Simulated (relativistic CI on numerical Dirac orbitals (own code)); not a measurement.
Fm XXVII: q coefficients and field-shift factors

These numbers are calculated, not measured: Dirac-Coulomb-Breit CI, KLI orbitals optimised for each configuration, derivatives by finite differences, unscaled Slater integrals, QED left out (own radial code, finite nucleus).

CI space (outside the closed core [Kr] 4d10 4f14): 5s²5p⁶5d⁶, 5s²5p⁶5d⁵5f, 5s²5p⁴5d⁸, 5s²5p⁶5d⁵6s, 5s5p⁶5d⁷, 5s²5p⁶5d⁴6s², 5p⁶5d⁸, 5s5p⁶5d⁶6s. Levels of other configurations are missing.

With x = (α/α₀)² − 1 an excitation energy changes as ω = ω₀ + qx; K = 2q/ω₀ is the relative enhancement. Terms are leading LS components, so labels can repeat. The field-shift factor is F = δν/δ⟨r²⟩ for the transition from the lowest level.

Lowest level 5s²5p⁶5d⁶ ³F4.

```csv
Level,ω₀ (cm⁻¹),q (cm⁻¹),K,F (GHz/fm²)
5s²5p⁶5d⁶ ³P2,14476,1292,0.179,-1.85
5s²5p⁶5d⁶ ³P0,50493,9732,0.385,3.22
5s²5p⁶5d⁶ ⁵D3,127788,147400,2.31,25.3
5s²5p⁶5d⁶ ⁵D4,133154,141800,2.13,25.2
5s²5p⁶5d⁶ ⁵D1,136667,147500,2.16,25.5
5s²5p⁶5d⁶ ³G5,153290,142600,1.86,25.5
5s²5p⁶5d⁶ ³H6,155875,142600,1.83,25.6
5s²5p⁶5d⁶ ³F2,163583,144600,1.77,22.6
5s²5p⁶5d⁶ ³D3,167884,145200,1.73,26.6
5s²5p⁶5d⁶ ³P0,185812,140500,1.51,26.1
5s²5p⁶5d⁶ ³P1,194743,148000,1.52,27.2
5s²5p⁶5d⁶ ³D2,196379,152600,1.55,28.4
5s²5p⁶5d⁶ ¹G4,197895,148300,1.5,27.4
```

At this charge energies of transitions that change n are usually good to better than 1 %, and those within a shell (Δn = 0) to a few per cent. Terms inside the open d or f shell come out 10 to 20 % too wide with unscaled integrals.
